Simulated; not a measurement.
Reactions of CH6N2Si (`N=C(N)[SiH3]`).

Gas-phase electronic energies from the program, PBE0-D4/def2-TZVP geometries. CBS: MP2 limit from def2 TZ/QZ plus the TZ coupled-cluster correction, frozen cores. This one scheme is used for every species. DFT in def2-TZVPP. def2 core potentials past Kr. For Ga, Ge, I, Se outer-core shells are correlated without core-valence functions, which leaves a few kJ/mol of doubt a bond. Scalar relativity is left out up to krypton. Each species was taken in one conformer, which may not be the lowest.

```tsv
reaction	HF/CBS(def2) (kJ/mol)	r2SCAN-D4 (kJ/mol)	CCSD(T)/CBS(def2) (kJ/mol)
`N=C(N)[SiH3]` + `[CH3][GeH]([SH])[Cl]` → `N=C(N)[SiH2]Cl` + `[CH3][GeH2][SH]`	-16	-21	-21
`N=C(N)[SiH3]` + `N[Si](N)(O)O[SiH3]` → `N[Si](O)([SiH3])O[SiH3]` + `N=C(N)N`	79	68	79
`N=C(N)[SiH3]` + H₂ → `N=C[SiH3]` + NH₃	-44	-9	-28
`N=C(N)[SiH3]` + `N/C=C/CS` → `N=C(N)[SiH2]N` + `C=CCS`	-107	-97	-108
`N=C(N)[SiH3]` + HCl → `N=C(N)Cl` + SiH₄	13	4	18
`N=C(N)[SiH3]` + `[NH2][GaH][SeH]` → `[NH2][GaH][SiH3]` + `N=C(N)[SeH]`	120	88	98
`N=C(N)[SiH3]` + `[CH3][GeH2][I]` → `C[SiH2]C(=N)N` + `[GeH3][I]`	-10	-13	-7
```

Largest T1 diagnostic: 0.015, for `[NH2][GaH][SiH3]`.

Wall times of runs on species here: PBE0-D4/def2-TZVP vibrational analysis (16 runs), 0.15 s to 4.4 min each. They ran on 2 to 4 threads of various AMD EPYC, Arm Neoverse and Intel Xeon processors (where recorded), plus one NVIDIA H100 GPU for one of the runs. Some shared hosts and GPUs; development build.
